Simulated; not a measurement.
Values are calculated unless marked as measured or tabulated.
Species: Og I. Configuration: [Rn] 5f14 6d10 7s2 7p6 (a chosen configuration; the ground configuration is not known).

Code: a radial shooting solver on a logarithmic mesh with Libxc functionals. Model: Dirac Kohn-Sham, PBE, spin-unpolarised, spherical densities, point nucleus.

Energy parts (Ry):
total: -110397.0361
kinetic: 177626.1249
electron-nucleus: -324689.7261
Hartree: 38253.1527
exchange-correlation: -1586.5877

Orbitals (lengths in bohr, moments of r in powers of bohr; r(90%) holds 90 % of the orbital's charge):
\begin{tabular}{lrrr}
orbital & occ. & eigenvalue (Ry) & r(90%) \\ \hline
1s1/2 & 2 & -16527.22 & 0.0168 \\
2s1/2 & 2 & -3457.910 & 0.0583 \\
2p1/2 & 2 & -3348.174 & 0.0487 \\
2p3/2 & 4 & -2248.564 & 0.0685 \\
3s1/2 & 2 & -937.6133 & 0.143 \\
3p1/2 & 2 & -890.6858 & 0.136 \\
3p3/2 & 4 & -621.7486 & 0.173 \\
3d3/2 & 4 & -560.5833 & 0.152 \\
3d5/2 & 6 & -518.7703 & 0.161 \\
4s1/2 & 2 & -275.9498 & 0.296 \\
4p1/2 & 2 & -253.9970 & 0.294 \\
4p3/2 & 4 & -175.9645 & 0.359 \\
4d3/2 & 4 & -145.8296 & 0.354 \\
4d5/2 & 6 & -134.2473 & 0.371 \\
4f5/2 & 6 & -94.88406 & 0.350 \\
4f7/2 & 8 & -91.41836 & 0.357 \\
5s1/2 & 2 & -76.33628 & 0.569 \\
5p1/2 & 2 & -66.54316 & 0.582 \\
5p3/2 & 4 & -43.32193 & 0.707 \\
5d3/2 & 4 & -30.26643 & 0.750 \\
5d5/2 & 6 & -27.17713 & 0.785 \\
6s1/2 & 2 & -16.36563 & 1.12 \\
6p1/2 & 2 & -12.62735 & 1.19 \\
5f5/2 & 6 & -11.50674 & 0.902 \\
5f7/2 & 8 & -10.78883 & 0.923 \\
6p3/2 & 4 & -7.07565 & 1.49 \\
6d3/2 & 4 & -2.86313 & 1.83 \\
6d5/2 & 6 & -2.35444 & 1.96 \\
7s1/2 & 2 & -2.04225 & 2.55 \\
7p1/2 & 2 & -1.08291 & 3.04 \\
7p3/2 & 4 & -0.40158 & 4.46 \\
\end{tabular}

The highest occupied level is 7p3/2 at -5.464 eV. The density falls to 0.001 e/bohr^3 at r = 4.87 bohr.

The run behind this took 0.24 s on one thread of Arm Neoverse V2. The host was shared, so the time is rough.
